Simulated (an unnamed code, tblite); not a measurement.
Removing and adding an electron: Ge(vinyl)3(tBu) (C10H18Ge). Total charge 0; singlet. Geometry: PBE-D4/def2-SVP. The unnamed code, gas phase; energy differences of separate SCF runs; the oxidised species was run as a doublet alone; the reduced species was run as a doublet alone.

```xyz
29

Ge    0.4465   -0.2355   -0.2179
C    -0.0192   -1.9222   -1.1017
C    -0.6148   -2.0087   -2.3069
H     0.2069   -2.8582   -0.5567
H    -0.8583   -1.1109   -2.9021
H    -0.8829   -2.9802   -2.7600
C     0.6922    1.1836   -1.5473
C     1.2718    0.9973   -2.7490
H     0.3544    2.2026   -1.2808
H     1.6327    0.0061   -3.0756
H     1.4155    1.8258   -3.4660
C     2.1123   -0.4818    0.7854
C     3.2362    0.2212    0.5518
H     2.1203   -1.2401    1.5911
H     3.2855    0.9844   -0.2441
H     4.1603    0.0641    1.1378
C    -1.0266    0.2758    1.0515
C    -1.2332   -0.8730    2.0506
C    -2.3067    0.5066    0.2359
C    -0.6148    1.5569    1.7907
H    -2.0499   -0.6241    2.7657
H    -1.5175   -1.8174    1.5417
H    -0.3218   -1.0712    2.6525
H    -2.6043   -0.4020   -0.3274
H    -2.1894    1.3316   -0.4975
H    -3.1533    0.7778    0.9066
H    -0.4653    2.4101    1.0964
H     0.3279    1.4214    2.3603
H    -1.4046    1.8600    2.5151
```

The xTB rows come from tblite. HOMO above LUMO, or a gap near zero within one spin, warns that the state may not be the lowest or that an electron is smeared out.

**Question.** Estimate orbital energies and vertical ionisation energies and electron affinities at: GFN1-xTB; GFN2-xTB; PBE-D4/def2-SVP; PBE0-D4/def2-SVP.

**Answer.** 
```
           level  −HOMO (eV)  vertical IE (eV)  −LUMO (eV)  vertical EA (eV)  HOMO–LUMO gap (eV)  IE − EA (eV)                                                                   remarks
        GFN1-xTB       11.17             13.40        7.23              4.92                3.94          8.49                                                                         –
        GFN2-xTB       10.14             12.42        6.21              3.78                3.93          8.64                                                                         –
 PBE-D4/def2-SVP        5.83              8.14        1.27             -0.86                4.56          9.00  HOMO above zero (-1 doublet), gap within one spin near zero (-1 doublet)
PBE0-D4/def2-SVP        6.95              8.50        0.30             -1.16                6.65          9.65                                              HOMO above zero (-1 doublet)
```

   A HOMO above zero means that the electron is unbound at that level or that self-interaction error raises the level; the energy of removing that electron tells which. Raw xTB energy differences between charge states are shifted by several eV; the methods need an empirical correction for them. Sets without diffuse functions give affinities that are too small. A negative affinity means that the extra electron isn't bound; its size then hangs on the basis.

Wall-clock times with 29 atoms in the input: PBE-D4/def2-SVP single point in the unnamed code (3 runs), 1.9 to 4.7 s each on 4 threads; PBE0-D4/def2-SVP single point in the unnamed code (3 runs), 3.5 to 9.5 s each on 4 threads. They ran on AMD EPYC 9R45. The times give a sense of scale, and aren't a controlled comparison. The hosts were shared with other jobs. The unnamed code was a development build.
